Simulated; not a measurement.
One group Y is varied and pulled off as a radical: Y-Bi(OH)2. Isolated molecules, 0 K electronic values unless said otherwise. Each species was relaxed from one start; no search for lower structures was made at this level. In the def2 sets, heavy atoms carry core potentials. Strings in code marks are SMILES.

Level of theory: the program with CAM-B3LYP-D3(BJ)/def2-TZVP // PBE0-D3(BJ)/def2-SVP.

| species | HOMO–LUMO gap (eV) | HOMO (eV) |
|---|---|---|
| group removed as a radical (`[OH][Bi][OH]` (H–O–Bi–O torsion -74°, O–Bi–O–H torsion -22°)) | – | – |
| Y = methyl | 9.11 | -8.97 |
| Y = tert-butyl | 7.82 | -7.82 |
| Y = vinyl | 8.48 | -8.78 |
| Y = phenyl (`c1c[c](ccc1)[Bi]([OH])[OH]`) | 8.62 | -8.84 |
| Y = trifluoromethyl (`[OH][Bi]([C](F)(F)F)[OH]` (H–O–Bi–O torsion 59°, O–Bi–O–H torsion -57°)) | 8.98 | -9.66 |
| Y = cyclopentyl | 8.41 | -8.36 |
| Y = but-3-enyl (`C(C[CH2][Bi]([OH])[OH])=C`) | 8.44 | -8.42 |
